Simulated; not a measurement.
Results of a calculation; reference values are marked as such.
All-electron atom: U77+ in [Ne] 3s2 3p3.

Code: a radial shooting solver on a logarithmic mesh with Libxc functionals. Model: Dirac Kohn-Sham, PBE, spin-unpolarised, spherical densities, finite nucleus; open shells fill j = l - 1/2 first; Fermi nuclear charge, rms radius 5.8571 fm.

Energy parts (hartree):
total: -20286.2787
kinetic: 26227.7611
electron-nucleus: -47916.0344
Hartree: 1622.7408
exchange-correlation: -220.7461

Orbitals (lengths in bohr, moments of r in powers of bohr; <r^-3> diverges for s and p1/2; r(max) is where P^2 peaks):
orbital	occ.	eigenvalue (hartree)	<1/r>	<r^-3>	<r>	r(max)
1s1/2	2	-4514.464	122.5	-	0.01366	0.008130
2s1/2	2	-1047.913	31.30	-	0.05600	0.04834
2p1/2	2	-1023.616	31.21	-	0.04529	0.03445
2p3/2	4	-879.9720	23.04	36240	0.05520	0.04324
3s1/2	2	-420.4196	12.28	-	0.1377	0.1314
3p1/2	2	-411.4245	12.19	-	0.1282	0.1209
3p3/2	1	-372.5196	9.940	10740	0.1431	0.1363

The highest occupied level is 3p3/2 at -10136.8 eV. The density falls to 0.001 e/bohr^3 at r = 0.44 bohr. Summed over all electrons, <r^2> = 0.1339 bohr^2, which gives a Langevin (diamagnetic) susceptibility term of -0.106 x 10^-6 cm^3/mol.

The run behind this needed 0.06 s on one thread (processor not recorded).
